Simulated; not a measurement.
Values are calculated unless marked as measured or tabulated.
Correlation energies from several functionals, in hartree. Species: Hs2+ [Rn] 5f14 6d5 7s1; Ag [Kr] 4d10 5s1; Li2+ 1s1. Code: a radial shooting solver on a logarithmic mesh with Libxc functionals. Model: non-relativistic Kohn-Sham, PBE, spin-polarised, spherical densities, point nucleus. Every spin shell is full or empty, so the densities are truly spherical. Functionals are evaluated on that one density, not self-consistently.

functional     Hs2+       Ag        Li2+
PW92        -11.560  -4.4414   -0.034134
VWN5        -11.605  -4.4611   -0.034070
PZ          -11.570  -4.4389   -0.034259
Wigner      -5.6358  -2.4918           0
Chachiyo    -11.443  -4.3811   -0.033793
PBE         -6.9925  -2.4726  -0.0061611
LYP         -5.8891  -2.3649           0
P86         -7.8109  -2.8016   0.0044700
PW91        -7.4766  -2.6706  -0.0076883
AM05        -10.971  -4.1330   -0.029805
OP (B88)    -5.8077  -2.2945           0
revTPSS     -7.0273  -2.5046           0
SCAN        -7.0475  -2.4758           0
r2SCAN      -7.0469  -2.4898           0

Run times: 3 timed runs behind this needed 0.1 to 0.55 s of wall time each, on one thread (processor not recorded).
